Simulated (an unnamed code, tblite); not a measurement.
Removing and adding an electron: Ta(NSiMe3)(CH2SiH3)3 (C6H24NSi4Ta). The state is a singlet with charge 0. Geometry: r2SCAN-D4/def2-SVP. The unnamed code, gas phase; energy differences of separate SCF runs; the oxidised species was run as a doublet alone; the reduced species was run as a doublet alone.

```xyz
36

Ta    1.010   -1.225    0.105
N    -0.119    0.147   -0.012
Si   -1.232    1.499   -0.126
C    -2.797    1.069    0.821
C    -1.628    1.798   -1.939
C    -0.411    3.015    0.622
H    -2.573    0.872    1.882
H    -3.528    1.894    0.777
H    -3.275    0.169    0.404
H    -2.327    2.643   -2.060
H    -0.714    2.030   -2.509
H    -2.091    0.907   -2.392
H    -0.155    2.843    1.680
H     0.519    3.264    0.086
H    -1.077    3.893    0.572
C     1.170   -1.654    2.213
Si    1.172   -0.118    3.292
H     0.302   -2.284    2.495
H     2.086   -2.259    2.377
H     2.090    0.921    2.723
H    -0.204    0.457    3.364
H     1.641   -0.392    4.690
C     2.853   -0.518   -0.768
Si    2.598    0.585   -2.265
H     3.397    0.058    0.009
H     3.476   -1.401   -1.022
H     1.568   -0.004   -3.180
H     2.125    1.932   -1.830
H     3.847    0.761   -3.075
C     0.089   -2.818   -1.023
Si   -1.776   -2.901   -0.824
H     0.323   -2.650   -2.094
H     0.566   -3.775   -0.726
H    -2.154   -2.769    0.620
H    -2.421   -1.790   -1.584
H    -2.352   -4.199   -1.306
```

In the def2 sets Ta takes a core potential; there is no spin–orbit coupling. The xTB rows come from tblite. HOMO above LUMO, or a gap near zero within one spin, warns that the state may not be the lowest or that an electron is smeared out.

Question: Estimate orbital energies and vertical ionisation energies and electron affinities at: GFN1-xTB; GFN2-xTB; PBE-D4/def2-SVP; r2SCAN-D4/def2-SVP; PBE0-D4/def2-SVP.

Answer: 
```csv
level,−HOMO (eV),vertical IE (eV),−LUMO (eV),vertical EA (eV),HOMO–LUMO gap (eV),IE − EA (eV),remarks
GFN1-xTB,11.10,12.90,8.42,6.45,2.68,6.44,–
GFN2-xTB,9.59,11.63,7.08,4.95,2.52,6.68,–
PBE-D4/def2-SVP,6.04,–,2.00,-0.11,4.04,–,"HOMO above zero (-1 doublet), gap within one spin near zero (-1 doublet)"
r2SCAN-D4/def2-SVP,6.31,8.30,1.88,-0.10,4.43,8.40,"HOMO above zero (-1 doublet), gap within one spin near zero (+1 doublet)"
PBE0-D4/def2-SVP,7.27,8.60,1.20,0.01,6.06,8.58,HOMO above zero (-1 doublet)
```

Run but left out: PBE-D4/def2-SVP (charge +1 doublet: an occupied level 0.06 eV above an empty one).   A HOMO above zero means that the electron is unbound at that level or that self-interaction error raises the level; the energy of removing that electron tells which. Raw xTB energy differences between charge states are shifted by several eV; the methods need an empirical correction for them. Sets without diffuse functions give affinities that are too small. A negative affinity means that the extra electron isn't bound; its size then hangs on the basis.

Wall time of the runs with 36 atoms in the input: PBE-D4/def2-SVP single point in the unnamed code (2 runs), 14 to 55 s each on 4 threads; PBE0-D4/def2-SVP single point in the unnamed code (3 runs), 24 s to 1.9 min each on 4 threads; r2SCAN-D4/def2-SVP single point in the unnamed code (3 runs), 21 s to 2.2 min each on 4 threads. They ran on Arm Neoverse V1. The hosts were shared with other jobs. The unnamed code was a development build.
